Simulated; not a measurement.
## Molecular dynamics of CH₄FNSSi

Input:

```yaml
crystal:
  periodic: [false, false, false]
  atoms:
    - { symbol: F, position_ang: [0.251794, 1.978192, 0.581224] }
    - { symbol: C, position_ang: [0.210046, 0.971427, -0.372801] }
    - { symbol: "N", position_ang: [0.682473, -0.267809, 0.177451] }
    - { symbol: Si, position_ang: [-0.904686, -1.386043, 0.10152] }
    - { symbol: S, position_ang: [-1.52219, 0.531001, -0.847291] }
    - { symbol: H, position_ang: [0.788778, 1.347394, -1.246447] }
    - { symbol: H, position_ang: [1.55972, -0.280237, 0.712486] }
    - { symbol: H, position_ang: [0.567548, -1.436648, -0.608194] }
    - { symbol: H, position_ang: [-1.544984, -1.503675, 1.484951] }
basis:
  gaussian: { orbitals: def2-SVP }
hamiltonian:
  xc: pbe
  dispersion: d4
md:
  timestep: 0.5
  n_steps: 200
  ensemble: nve
  temperature: 300.0
  initial_velocities: maxwell_boltzmann
  seed: 6415
```

Launched with:

```bash
$ dft run input.yaml --threads 2 --pin off --max-ram 3072MiB --backend cpu --events-out ev --progress --plain --runs-dir out
```

It starts at the highest image of a converged band. Of that band: The profile has 2 maxima (images 4, 7) with wells between them (image 6): this band takes more than one step, which may be the mechanism or a detour left from its start path. A vibrational analysis at the climbing image gives one clearly imaginary mode, 1375i cm⁻¹: a first-order saddle point.

Output, in part (step lines, the closing report, with atoms numbered from 0):

```
md step     0: t =     0.00 fs  T =   300.0 K  F+E_penalty+E_count = -23995.82680543 eV  E_kin = 0.271446 eV  conserved = -23995.55535943 eV  (31 SCF iters)
md step     1: t =     0.50 fs  T =   290.3 K  F+E_penalty+E_count = -23995.81790356 eV  E_kin = 0.262667 eV  conserved = -23995.55523610 eV  (33 SCF iters)
md step     2: t =     1.00 fs  T =   263.8 K  F+E_penalty+E_count = -23995.79349591 eV  E_kin = 0.238691 eV  conserved = -23995.55480443 eV  (33 SCF iters)
md step     3: t =     1.50 fs  T =   228.0 K  F+E_penalty+E_count = -23995.76049208 eV  E_kin = 0.206303 eV  conserved = -23995.55418925 eV  (33 SCF iters)
md step     4: t =     2.00 fs  T =   193.4 K  F+E_penalty+E_count = -23995.72856849 eV  E_kin = 0.174959 eV  conserved = -23995.55360899 eV  (33 SCF iters)
md step     5: t =     2.50 fs  T =   169.6 K  F+E_penalty+E_count = -23995.70677333 eV  E_kin = 0.153482 eV  conserved = -23995.55329105 eV  (33 SCF iters)
md step     6: t =     3.00 fs  T =   162.2 K  F+E_penalty+E_count = -23995.70007200 eV  E_kin = 0.146725 eV  conserved = -23995.55334723 eV  (33 SCF iters)
md step     7: t =     3.50 fs  T =   170.1 K  F+E_penalty+E_count = -23995.70765858 eV  E_kin = 0.153952 eV  conserved = -23995.55370679 eV  (33 SCF iters)
[... lines left out ...]
Total energy: -23996.31001253 eV, -881.8481276773 hartree
Atom 0 at     0.268890     2.102750     0.499898 Å, force     0.629305    -1.420274    -0.933116 eV/Å
Atom 1 at     0.241003     1.012265    -0.393267 Å, force    -1.002823    -0.151935     0.290300 eV/Å
Atom 2 at     0.771337    -0.314075     0.233874 Å, force     1.650505     0.086829    -0.418575 eV/Å
Atom 3 at    -0.972631    -1.541055     0.068615 Å, force    -0.334196    -0.382706    -0.729624 eV/Å
Atom 4 at    -1.530562     0.590521    -0.789483 Å, force     0.673830    -0.357574     0.569102 eV/Å
Atom 5 at     0.738551     1.255462    -1.396336 Å, force     0.135480     0.005101     1.293081 eV/Å
Atom 6 at     1.514472    -0.313672     1.053421 Å, force    -1.563249     0.567955    -1.654069 eV/Å
Atom 7 at     1.248361    -0.848116    -0.586588 Å, force    -0.587887     0.913565     1.526983 eV/Å
Atom 8 at    -1.896880    -1.732277     1.343102 Å, force     0.399034     0.739040     0.055919 eV/Å
Dipole moment:     0.947969    -0.012521     0.068549 e Å
```

The steps, from the saved trajectory:

| time (fs) | T (K) | potential energy less start (eV) | conserved less start (meV/atom) |
| --- | --- | --- | --- |
| 0.0 | 300 | 0.000 | 0.00 |
| 3.0 | 162 | 0.127 | 0.22 |
| 6.0 | 234 | 0.061 | 0.14 |
| 9.0 | 516 | -0.194 | 0.15 |
| 12.0 | 782 | -0.434 | 0.25 |
| 15.0 | 1302 | -0.910 | -0.37 |
| 18.0 | 1036 | -0.664 | 0.25 |
| 21.0 | 1517 | -1.105 | -0.40 |
| 24.0 | 1384 | -0.981 | 0.07 |
| 27.0 | 1288 | -0.894 | 0.07 |
| 30.0 | 1061 | -0.688 | 0.08 |
| 33.0 | 860 | -0.503 | 0.37 |
| 36.0 | 927 | -0.568 | -0.13 |
| 39.0 | 658 | -0.323 | 0.14 |
| 42.0 | 729 | -0.390 | -0.25 |
| 45.0 | 881 | -0.531 | -0.60 |
| 48.0 | 517 | -0.194 | 0.27 |
| 51.0 | 807 | -0.462 | -0.33 |
| 54.0 | 667 | -0.332 | 0.07 |
| 57.0 | 688 | -0.349 | 0.19 |
| 60.0 | 900 | -0.543 | -0.03 |
| 63.0 | 1002 | -0.632 | 0.31 |
| 66.0 | 1173 | -0.793 | -0.29 |
| 69.0 | 787 | -0.440 | 0.08 |
| 72.0 | 800 | -0.455 | -0.29 |
| 75.0 | 878 | -0.527 | -0.49 |
| 78.0 | 826 | -0.475 | 0.04 |
| 81.0 | 968 | -0.607 | -0.18 |
| 84.0 | 836 | -0.486 | -0.09 |
| 87.0 | 675 | -0.337 | 0.31 |
| 90.0 | 1033 | -0.664 | -0.10 |
| 93.0 | 968 | -0.601 | 0.36 |
| 96.0 | 1022 | -0.653 | 0.01 |
| 99.0 | 842 | -0.491 | -0.02 |

All steps were run. The conserved energy stayed within 0.6 meV per atom of its start (net change -0.021 meV per atom), so the integration is sound. The system heated up, since it started high on the potential surface and ran downhill. A run of 0.1 ps of so small a system gives no equilibrium averages. The orbitals stay closed-shell, which can raise the energy where a bond breaks towards radicals; this wasn't checked here.

The step under study would form N3–H8 and break Si4–H8. These pairs go: N3–H8 1.41 → 1.09 Å, Si4–H8 1.64 → 2.42 Å. In the last frame they stand as after the step (other bonds may differ from the relaxed reactants and products). It ends as one piece, CH4FNSSi. Pairs count as bonded within 1.25 times the sum of covalent radii (0.12 Å more for H–H).

Last frame:

```xyz
9
Properties=species:S:1:pos:R:3
F 0.269 2.103 0.500
C 0.241 1.012 -0.393
N 0.771 -0.314 0.234
Si -0.973 -1.541 0.069
S -1.531 0.591 -0.789
H 0.739 1.256 -1.396
H 1.514 -0.314 1.053
H 1.248 -0.848 -0.587
H -1.897 -1.732 1.343
```

The run took 120 s on 2 threads of AMD EPYC 9R45 96-Core Processor (Zen 5), on a shared host, peak memory 0.16 GiB.
